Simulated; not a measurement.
Reactions of C$_{3}$H$_{9}$AlSi (`C[CH]1[AlH][SiH]1C`).

Gas-phase electronic energies from the program, PBE0-D4/def2-TZVP geometries. CCSD(T)/CBS is the MP2 limit (def2-TZVPP, def2-QZVPP) plus CCSD(T) − MP2 in def2-TZVPP, frozen cores. This one scheme is used for every species. Elements past krypton have def2 core potentials. For Te outer-core shells are correlated without core-valence functions, which leaves a few kJ/mol of doubt a bond. One conformer a species, not always the lowest.

**Question.** Order these by ΔE at CCSD(T)/CBS, lowest first. (An estimate is asked.)
A. `C[C@H]1[AlH][Si@@H]1C` + `[SiH3][SiH2][TeH]` → `C[Te][SiH2][SiH3]` + `C[SiH]1[CH2][AlH]1`
B. `C[C@H]1[AlH][Si@@H]1C` + `[SiH3]OBCl` → `C[C@@H]1[AlH][Si@H]1[SiH3]` + `COBCl`
C. `C[C@H]1[AlH][Si@@H]1C` + `C[SiH2][SiH2]F` → `C[SiH](C)[SiH2]F` + `C[SiH]1[CH2][AlH]1`
D. `C[C@H]1[AlH][Si@@H]1C` + `OC(F)F` → `CC(O)(F)F` + `C[CH]1[AlH][SiH2]1`
E. `C[C@H]1[AlH][Si@@H]1C` + `COB(O)Cl` → `COB(Cl)OC` + `C[CH]1[AlH][SiH2]1`

**Answer.** C (-0.55 eV), A (-0.23 eV), D (+0.10 eV), E (+0.96 eV), B (+1.70 eV).

Largest T1 diagnostic: 0.013, for `C[C@@H]1[AlH][Si@H]1[SiH3]`.

Wall times of runs on species here: CCSD(T)/def2-TZVPP single point (14 runs), 5.5 s to 24 min each. They ran on 2 to 4 threads of various AMD EPYC, Arm Neoverse and Intel Xeon processors (where recorded), plus one NVIDIA H100 GPU for 2 of the runs. Some shared hosts and GPUs; development build.
